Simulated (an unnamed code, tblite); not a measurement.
Cost and result up the ladder for BeMe(vinyl) (C₃H₆Be) (10 atoms). The state is a singlet with charge 0. Geometry: PBE0-D4/def2-TZVP.

```xyz
10

Be    0.236    0.188   -0.421
C     1.432    1.313   -0.771
H     2.362    1.106   -0.232
H     1.129    2.332   -0.508
H     1.680    1.322   -1.838
C    -0.956   -0.934   -0.060
C    -1.356   -1.197    1.189
H    -1.465   -1.509   -0.837
H    -0.931   -0.694    2.055
H    -2.131   -1.925    1.422
```

The unnamed code on 4 threads of Intel Xeon on a shared host; xTB runs through tblite. Times are rough, summed over both states, and most runs start from the orbitals of an earlier one. PBE0-D4/def2-TZVP serves as the yardstick here, not as an exact answer. The other state is a triplet.

The xTB rows come from tblite.

xTB has no spin-polarisation term.

| level | functions | wall time |
| --- | --- | --- |
| GFN2-xTB | 22 | – |
| GFN1-xTB | 28 | – |
| PBE-D4/def2-TZVP | 148 | 12 s |
| PBE0-D4/def2-TZVP | 148 | 17 s |
| r2SCAN-D4/def2-TZVP (with forces) | 148 | 18 s |

Question: Estimate what each level gives for the vertical triplet (eV).

Answer: 
```
                            level  vertical triplet (eV)  difference from PBE0-D4/def2-TZVP (eV)
                         GFN2-xTB                   3.92                                   -0.02
                         GFN1-xTB                   4.30                                    0.35
                 PBE-D4/def2-TZVP                   4.12                                    0.18
                PBE0-D4/def2-TZVP                   3.95                                    0.00
r2SCAN-D4/def2-TZVP (with forces)                   3.84                                   -0.11
```
